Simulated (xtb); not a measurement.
xtb input (GFN-FF):

```bash
xtb mol.xyz --gfnff --opt tight --chrg 0 --uhf 0
```
mol.xyz:
```
5

Hf     0.89019416    -0.20743228     0.62622201
I     -1.28927952     0.30042681    -0.90696531
H      2.42066777     0.40717204    -0.19535037
H      0.74095830     0.62343262     2.26404414
H      1.07620907    -2.01810137     0.91248245
```

Output:

```
           -------------------------------------------------
          |                Calculation Setup                |
           -------------------------------------------------

          ==================== Thresholds ====================
          CN  :   150.00000
          rep :   500.00000
          disp:  2500.00000
          HB1 :   250.00000
          HB2 :   450.00000

          Pauling EN used:
          Z : 1  EN :  2.20
          Z :53  EN :  2.66
          Z :72  EN :  1.30
          electric field strengths (au): 0.000

           -------------------------------------------------
          |           Force Field Initialization            |
           -------------------------------------------------

          distances ...
          ----------------------------------------
          generating topology and atomic info file ...
          pair mat ...
          computing topology distances matrix with Floyd-Warshall algo ...
          making topology EEQ charges ...
          #fragments for EEQ constrain: 1
          ----------------------------------------
          generating topology and atomic info file ...
          pair mat ...
          computing topology distances matrix with Floyd-Warshall algo ...
          making topology EEQ charges ...
          #fragments for EEQ constrain: 1
          rings ...
          # BATM   0
          # H in HB   3

  atom   neighbors  erfCN metchar sp-hybrid imet pi  qest     coordinates
    1  Hf      4    3.45   0.08         1    2    0   0.338    1.682223   -0.391990    1.183388
    2  I       1    0.97   0.00         0    0    0  -0.193   -2.436385    0.567724   -1.713916
    3  H       1    0.95   0.01         0    0    0  -0.048    4.574399    0.769444   -0.369159
    4  H       1    0.95   0.01         0    0    0  -0.048    1.400208    1.178117    4.278423
    5  H       1    0.95   0.01         0    0    0  -0.048    2.033740   -3.813659    1.724342

          #atoms :   5
          #bonds :   4
          #angl  :   6
          #tors  :   0
          #nmol  :   1
          #optfrag :   1
           -------------------------------------------------
          |                   G F N - F F                   |
          |          A general generic force-field          |
          |                  Version 1.0.3                  |
           -------------------------------------------------
          Number of HB bonds (bound hydrogen)     0
          Number of HB bonds (unbound hydrogen)   0
          Number of XB bonds                      0

[...]
   maximum displ.:     0.0015815 α      in ANC's #3, #6, #7, ...

   *** GEOMETRY OPTIMIZATION CONVERGED AFTER 7 ITERATIONS ***

------------------------------------------------------------------------
 total energy gain   :        -0.0034545 Eh       -2.1677 kcal/mol
 total RMSD          :         0.2743477 a0        0.1452 Å
 total power (kW/mol):        -1.2956797 (step)********** (real)
------------------------------------------------------------------------

 ANCopt (total)                0 d,  0 h,  0 min,  0.001 sec
 optimizer setup                ...        0 min,  0.000 sec (  7.126%)
 model hessian                  ...        0 min,  0.000 sec ( 10.431%)
 ANC generation                 ...        0 min,  0.000 sec ( 12.273%)
 coordinate transformation      ...        0 min,  0.000 sec (  2.317%)
 single point calculation       ...        0 min,  0.000 sec ( 15.433%)
 optimization log               ...        0 min,  0.000 sec ( 13.256%)
 hessian update                 ...        0 min,  0.000 sec (  1.787%)
 rational function              ...        0 min,  0.000 sec ( 18.149%)

================
 final structure:
================
5
 xtb: 6.7.1
Hf           0.97321579057993       -0.22677791570200        0.68462494943922
I           -1.12563779547619        0.26229515563926       -0.79184878248055
H            2.38829397744843        0.46274225637986       -0.31198875017666
H            0.62552461243456        0.68969671334178        2.26902026258344
H            0.97735319501329       -2.08245838965891        0.85062524063455

 Bond Distances (Angstroems)
 ---------------------------
Hf1-I2=2.6123        Hf1-H3=1.8631        Hf1-H4=1.8631        Hf1-H5=1.8631        I2-Hf1=2.6123        H3-Hf1=1.8631
H4-Hf1=1.8631        H5-Hf1=1.8631
 Hf H  Rav=1.8631 sigma=0.0000  Rmin=1.8631  Rmax=1.8631     3
 Hf I  Rav=2.6123 sigma=0.0000  Rmin=2.6123  Rmax=2.6123     1

 selected bond angles (degree)
 --------------------
H3-Hf1-I2=103.80               H4-Hf1-I2=103.80               H4-Hf1-H3=114.49               H5-Hf1-I2=103.80
H5-Hf1-H3=114.49               H5-Hf1-H4=114.49

 selected dihedral angles (degree)
 ---------------------------------

           -------------------------------------------------
          |                Final Singlepoint                |
           -------------------------------------------------
         :::::::::::::::::::::::::::::::::::::::::::::::::::::
         ::                     SUMMARY                     ::
         :::::::::::::::::::::::::::::::::::::::::::::::::::::
         :: total energy              -0.385604413752 Eh    ::
         :: gradient norm              0.000238011868 Eh/a0 ::
         ::.................................................::
         :: bond energy               -0.386676683408 Eh    ::
         :: angle energy               0.034090796465 Eh    ::
         :: torsion energy             0.000000000000 Eh    ::
         :: repulsion energy           0.006583577031 Eh    ::
         :: electrostat energy        -0.037892761244 Eh    ::
         :: dispersion energy         -0.001709342596 Eh    ::
         :: HB energy                  0.000000000000 Eh    ::
         :: XB energy                  0.000000000000 Eh    ::
         :: bonded atm energy          0.000000000000 Eh    ::
         :: external energy            0.000000000000 Eh    ::
         :: add. restraining           0.000000000000 Eh    ::
         :: total charge               0.000000000000 e     ::
         :::::::::::::::::::::::::::::::::::::::::::::::::::::

           -------------------------------------------------
          |                Property Printout                |
           -------------------------------------------------

molecular dipole:
                 x           y           z       tot (Debye)
 q only:        0.697      -0.162       0.490       2.206
           -------------------------------------------------
          |                Geometry Summary                 |
           -------------------------------------------------

      molecular mass/u    :      308.4132729
   center of mass at/Å    :        0.1130911      -0.0263524       0.0795558
  moments of inertia/u·Å² :        0.9898455E+01   0.5181174E+03   0.5181174E+03
rotational constants/cm⁻¹ :        0.1703057E+01   0.3253631E-01   0.3253631E-01

 * 1 selected distances

     #   Z          #   Z                                           value/Å
     1  72 Hf       2  53 I                                       2.6123466 (max)

 * 1 distinct bonds (by element types)

   Z      Z             #   av. dist./Å        max./Å        min./Å
  53 I   72 Hf          1     2.6123466     2.6123466     2.6123466

optimized geometry written to: xtbopt.xyz

           -------------------------------------------------
          | TOTAL ENERGY               -0.385604413752 Eh   |
          | GRADIENT NORM               0.000238011868 Eh/α |
           -------------------------------------------------
########################################################################
[WARNING] Runtime exception occurred
-1- gfnff_setup: Could not read topology file.
########################################################################

------------------------------------------------------------------------
------------------------------------------------------------------------
 total:
 SCF:
Note: The following floating-point exceptions are signalling: IEEE_UNDERFLOW_FLAG IEEE_DENORMAL
normal termination of xtb
 ANC optimizer:
```
